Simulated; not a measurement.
Program: an electronic-structure code.

Input file:

```yaml
crystal:
  periodic: [false, false, false]
  atoms:
    - { symbol: C, position_ang: [-0.24191, 1.146367, -0.634415] }
    - { symbol: Si, position_ang: [-0.508678, 1.759798, 1.017989] }
    - { symbol: Si, position_ang: [0.47813, -0.359326, 0.00547] }
    - { symbol: O, position_ang: [-0.268041, -1.859708, -0.059915] }
    - { symbol: H, position_ang: [-0.48058, 1.555028, -1.624835] }
    - { symbol: H, position_ang: [0.312387, 0.271715, 1.52921] }
    - { symbol: H, position_ang: [1.933453, -0.696545, 0.008307] }
    - { symbol: H, position_ang: [-1.22476, -1.817327, -0.24181] }
basis:
  gaussian: { orbitals: def2-SVP }
hamiltonian:
  xc: pbe
neb:
  order_check: false
  images: 5
  f_tol: 0.05
  max_iterations: 8
  initial_path: idpp
  spring: { min: 2.0, max: 10.0 }
  final_atoms:
    - { symbol: C, position_ang: [-0.16456218, 1.25175382, -0.54646699] }
    - { symbol: Si, position_ang: [-1.74592684, 0.47661535, -0.77246897] }
    - { symbol: Si, position_ang: [0.70805501, -0.13176549, 0.21799505] }
    - { symbol: O, position_ang: [-0.72840205, -1.17174417, -0.03773828] }
    - { symbol: H, position_ang: [0.17750604, 2.25773611, -0.82911447] }
    - { symbol: H, position_ang: [0.96909501, -0.18654676, 1.70638108] }
    - { symbol: H, position_ang: [1.88177182, -0.80973865, -0.44381964] }
    - { symbol: H, position_ang: [-1.09753581, -1.68630822, 0.70523321] }
  n_images: 5
```

Run as:

```bash
$ dft run input.yaml --threads 1 --pin off --max-ram 2048MiB --backend cpu --events-out ev --progress --plain --runs-dir out
```

What does the program answer?

The input was rejected before any iteration.

```
Error: YAML parse error: error: line 32 column 3: unknown field `n_images`, expected one of images, spring, climbing, order_check, relax_end_points, f_tol, exx_force_gate, max_iterations, max_displacement, density_extrapolation, optimiser, initial_path, freeze_fraction, magnetization_jump, magnetization_bend, levels_near_fermi, parallel_images, constraints, final_atoms
  --> <input>:32:3
   |
30 |     - { symbol: H, position_ang: [1.88177182, -0.80973865, -0.44381…
31 |     - { symbol: H, position_ang: [-1.09753581, -1.68630822, 0.70523…
32 |   n_images: 5
   |   ^ unknown field `n_images`, expected one of images, spring, climbing, order_check, relax_end_points, f_tol, exx_force_gate, max_iterations, max_displacement, density_extrapolation, optimiser, initial_path, freeze_fraction, magnetization_jump, magnetization_bend, levels_near_fermi, parallel_images, constraints, final_atoms
```

Timing: the PBE/def2-SVP path search behind this (8 atoms in its input) lasted 0.02 s of wall time on one thread of Intel Xeon 6975P-C (Granite Rapids). The host was shared, so the time is rough. The program was a development build.
